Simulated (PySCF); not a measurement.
Isomers of C7H8F2.

All values: CAM-B3LYP/def2-SVPD (PySCF) at GFN2-xTB geometries, gas phase, one conformer each. Core orbitals are frozen in the response; Δα² is half the sum of the squared differences of the principal polarisabilities.

Task: Rank by HOMO energy, highest first.
A. `[CH2:1]=[CH:2][CH2:3]/[CH:4]=[CH:5]\[C:6]([F:7])=[CH:8]\[F:9]` with C1–C2–C3–C4 116°, C2–C3–C4–C5 -115°, C4–C5–C6–F7 0°
B. `[CH:1]#[C:2][C@@H:3]1[CH2:4][CH2:5][C@@H:6]([F:7])[C@@H:8]1[F:9]` with C2–C3–C4–C5 -165°, C3–C4–C5–C6 34°, C4–C5–C6–F7 -132°, C5–C6–C8–F9 105°
C. `[CH:1]#[C:2][C@@:3]1([F:4])[CH2:5][CH2:6][C@H:7]1[CH2:8][F:9]` with C6–C7–C8–F9 -74°, C2–C3–C5–C6 107°, C3–C5–C6–C7 12°, C5–C6–C7–C8 -132°, C2–C3–C7–C6 -105°
D. `[CH:1]#[C:2][CH2:3][C:4](=[CH2:5])[CH2:6][CH:7]([F:8])[F:9]` with C2–C3–C4–C5 -88°, C3–C4–C6–C7 -60°, C4–C6–C7–F8 -161°
E. `[CH:1]#[C:2][CH2:3][C@@H:4]([CH3:5])[CH:6]=[C:7]([F:8])[F:9]` with C2–C3–C4–C5 -60°, C3–C4–C6–C7 116°

Result: A (-8.00 eV), E (-8.83 eV), D (-8.98 eV), B (-9.30 eV), C (-9.57 eV).

Task: Rank by polarisability anisotropy Δα, lowest first.
A. `[CH:1]#[C:2][C@@H:3]1[CH2:4][CH2:5][C@@H:6]([F:7])[C@@H:8]1[F:9]` with C2–C3–C4–C5 -165°, C3–C4–C5–C6 34°, C4–C5–C6–F7 -132°, C5–C6–C8–F9 105°
B. `[CH:1]#[C:2][C@@:3]1([F:4])[CH2:5][CH2:6][C@H:7]1[CH2:8][F:9]` with C6–C7–C8–F9 -74°, C2–C3–C5–C6 107°, C3–C5–C6–C7 12°, C5–C6–C7–C8 -132°, C2–C3–C7–C6 -105°
C. `[CH2:1]=[CH:2][CH2:3][C:4](=[CH2:5])[CH:6]=[C:7]([F:8])[F:9]` with C1–C2–C3–C4 -126°, C2–C3–C4–C5 -100°, C3–C4–C6–C7 7°
D. `[CH:1]#[C:2][CH2:3][C:4](=[CH2:5])[CH2:6][CH:7]([F:8])[F:9]` with C2–C3–C4–C5 -88°, C3–C4–C6–C7 -60°, C4–C6–C7–F8 -161°
E. `[CH2:1]=[CH:2][CH2:3]/[CH:4]=[CH:5]\[C:6]([F:7])=[CH:8]\[F:9]` with C1–C2–C3–C4 116°, C2–C3–C4–C5 -115°, C4–C5–C6–F7 0°
F. `[CH3:1][C@:2]1([F:3])[CH:4]=[CH:5][C:6]([F:7])=[CH:8][CH2:9]1` with C1–C2–C4–C5 -95°, C4–C5–C6–F7 171°, C6–C8–C9–C2 25°, C1–C2–C9–C8 85°

Result: D (2.84 Å³), B (3.17 Å³), F (3.69 Å³), A (4.68 Å³), C (7.17 Å³), E (8.44 Å³).

All values together:

| SMILES | μ (D) | HOMO (eV) | LUMO (eV) | α (Å³) | Δα (Å³) |
| --- | --- | --- | --- | --- | --- |
| C=CCC(=C)C=C(F)F | 1.47 | -8.10 | 0.19 | 13.02 | 7.17 |
| C=CC/C=C\C(F)=C\F | 2.60 | -8.00 | 0.06 | 13.64 | 8.44 |
| C#C[C@@]1(F)CC[C@H]1CF | 2.02 | -9.57 | 1.02 | 11.52 | 3.17 |
| C#C[C@@H]1CC[C@@H](F)[C@@H]1F | 1.71 | -9.30 | 1.22 | 11.53 | 4.68 |
| C[C@]1(F)C=CC(F)=CC1 | 0.85 | -8.02 | -0.20 | 11.78 | 3.69 |
| C#CCC(=C)CC(F)F | 2.33 | -8.98 | 0.73 | 12.04 | 2.84 |
| C#CC[C@@H](C)C=C(F)F | 1.74 | -8.83 | 1.08 | 12.18 | 4.35 |

Conformers: `[CH2:1]=[CH:2][CH2:3][C:4](=[CH2:5])[CH:6]=[C:7]([F:8])[F:9]` with C1–C2–C3–C4 -126°, C2–C3–C4–C5 -100°, C3–C4–C6–C7 7°; `[CH2:1]=[CH:2][CH2:3]/[CH:4]=[CH:5]\[C:6]([F:7])=[CH:8]\[F:9]` with C1–C2–C3–C4 116°, C2–C3–C4–C5 -115°, C4–C5–C6–F7 0°; `[CH:1]#[C:2][C@@:3]1([F:4])[CH2:5][CH2:6][C@H:7]1[CH2:8][F:9]` with C6–C7–C8–F9 -74°, C2–C3–C5–C6 107°, C3–C5–C6–C7 12°, C5–C6–C7–C8 -132°, C2–C3–C7–C6 -105°; `[CH:1]#[C:2][C@@H:3]1[CH2:4][CH2:5][C@@H:6]([F:7])[C@@H:8]1[F:9]` with C2–C3–C4–C5 -165°, C3–C4–C5–C6 34°, C4–C5–C6–F7 -132°, C5–C6–C8–F9 105°; `[CH3:1][C@:2]1([F:3])[CH:4]=[CH:5][C:6]([F:7])=[CH:8][CH2:9]1` with C1–C2–C4–C5 -95°, C4–C5–C6–F7 171°, C6–C8–C9–C2 25°, C1–C2–C9–C8 85°; `[CH:1]#[C:2][CH2:3][C:4](=[CH2:5])[CH2:6][CH:7]([F:8])[F:9]` with C2–C3–C4–C5 -88°, C3–C4–C6–C7 -60°, C4–C6–C7–F8 -161°; `[CH:1]#[C:2][CH2:3][C@@H:4]([CH3:5])[CH:6]=[C:7]([F:8])[F:9]` with C2–C3–C4–C5 -60°, C3–C4–C6–C7 116°.

Timing: 7 timed runs behind this (TDDFT CAM-B3LYP/def2-SVPD; inputs of 17 atoms) needed 87 s to 2.5 min of wall time each (median 2.3 min), on one thread of various Arm Neoverse and Intel Xeon processors. The hosts were shared with other jobs.
